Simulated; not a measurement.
Values are calculated unless marked as measured or tabulated.
Po3+, configuration [Xe] 4f14 5d8 6s2 6p1 5f2 (not the ground configuration). Level of theory: scalar-relativistic Kohn-Sham, SCAN, spin-polarised, spherical densities, finite nucleus; open shells are filled with parallel spins first (spin-orbit coupling, left out, can overturn this in heavy ions); meta-GGA in the generalised Kohn-Sham scheme; Fermi nuclear charge, rms radius 5.5628 fm (a radial shooting solver on a logarithmic mesh with Libxc functionals).

Local quantities along the radius. ELF = 1/(1 + alpha^2) is the electron localisation function; alpha = (tau - tau_W)/tau_unif compares the Pauli kinetic energy density with that of the uniform gas (summed over spins); s = |grad rho|/(2 (3 pi^2)^(1/3) rho^(4/3)) is the reduced gradient; r v_xc is r times the local exchange-correlation potential of spin up (hartree bohr, multiplicative part alone); 4 pi r^2 rho is in e/bohr. tau is taken from the large components.

r (bohr)	ELF	alpha	s	r v_xc	4 pi r^2 rho
0.001486	0.999	0.02583	0.7654	-0.2006	24.00
0.00173	0.999	0.02789	0.7240	-0.2201	29.28
0.002014	0.999	0.03050	0.6900	-0.2420	35.48
0.002345	0.999	0.03381	0.6629	-0.2661	42.64
0.00273	0.999	0.03810	0.6423	-0.2927	50.78
0.003178	0.998	0.04371	0.6280	-0.3215	59.82
0.0037	0.997	0.05119	0.6197	-0.3527	69.60
0.004307	0.996	0.06136	0.6173	-0.3860	79.81
0.005014	0.994	0.07548	0.6209	-0.4212	90.03
0.005837	0.991	0.09559	0.6304	-0.4582	99.64
0.006795	0.985	0.1250	0.6457	-0.4972	107.9
0.007911	0.972	0.1691	0.6665	-0.5394	114.2
0.00921	0.947	0.2369	0.6911	-0.5883	117.7
0.01072	0.895	0.3424	0.7160	-0.6533	118.1
0.01248	0.797	0.5053	0.7339	-0.7416	115.6
0.01453	0.644	0.7432	0.7308	-0.4394	111.3
0.01692	0.477	1.047	0.6890	-0.5355	106.8
0.01969	0.364	1.321	0.5964	-0.7152	104.5
0.02293	0.335	1.410	0.4678	-0.6845	106.9
0.02669	0.389	1.252	0.3506	-0.5993	115.2
0.03107	0.511	0.9783	0.2875	-0.6883	128.8
0.03617	0.644	0.7429	0.2856	-1.042	144.4
0.04211	0.727	0.6129	0.3269	-1.055	156.7
0.04902	0.739	0.5937	0.3899	-1.136	160.5
0.05707	0.672	0.6992	0.4525	-1.135	153.8
0.06644	0.521	0.9591	0.4784	-0.9043	140.1
0.07673	0.384	1.266	0.4262	-1.176	128.6
0.08932	0.355	1.349	0.3012	-1.098	126.1
0.104	0.464	1.074	0.2119	-1.028	135.4
0.1211	0.629	0.7685	0.2250	-1.547	148.1
0.1409	0.711	0.6368	0.3113	-1.567	150.3
0.1641	0.666	0.7077	0.4222	-1.524	134.5
0.191	0.468	1.065	0.4857	-1.212	108.3
0.2223	0.299	1.531	0.3836	-1.286	89.39
0.2589	0.354	1.350	0.1941	-1.393	88.42
0.3013	0.570	0.8682	0.1603	-1.768	98.69
0.3508	0.705	0.6462	0.2552	-1.868	102.8
0.4084	0.701	0.6536	0.3905	-1.870	90.33
0.4754	0.570	0.8684	0.5233	-0.7851	66.83
0.5535	0.382	1.271	0.5685	-1.629	45.56
0.6444	0.327	1.434	0.4705	-1.432	33.57
0.7501	0.453	1.099	0.3772	-1.239	28.55
0.8733	0.619	0.7846	0.4094	-1.640	25.12
1.017	0.636	0.7568	0.5253	-1.525	20.21
1.184	0.524	0.9526	0.6472	-1.155	14.53
1.378	0.409	1.202	0.7247	-1.464	9.851
1.604	0.358	1.340	0.7734	-1.288	6.662
1.867	0.356	1.344	0.8429	-1.228	4.535
2.174	0.337	1.403	0.9913	-1.145	2.998
2.531	0.245	1.755	1.238	-0.8783	1.841
2.946	0.130	2.587	1.575	-0.7344	1.034
3.43	0.056	4.102	2.022	-0.6516	0.5351
3.993	0.022	6.634	2.679	-0.5522	0.2554
4.648	0.008	11.04	3.797	-0.4523	0.1093
5.411	0.003	19.95	5.899	-0.3455	0.03954
6.3	0.001	41.62	10.12	-0.2362	0.01130
7.334	0.000	105.6	19.27	-0.1391	0.002394
8.538	0.000	340.6	41.26	-0.06754	0.0003542

On this mesh the ELF has minima near r = 0.023, 0.089, 0.22, 0.64 bohr, which separate the shells, and maxima near 0.049 (0.74), 0.14 (0.71), 0.35 (0.71), 1.0 (0.64).

The run behind this needed 0.37 s (wall time) on one thread of Arm Neoverse N1. The host was shared with other jobs, which can slow a run.
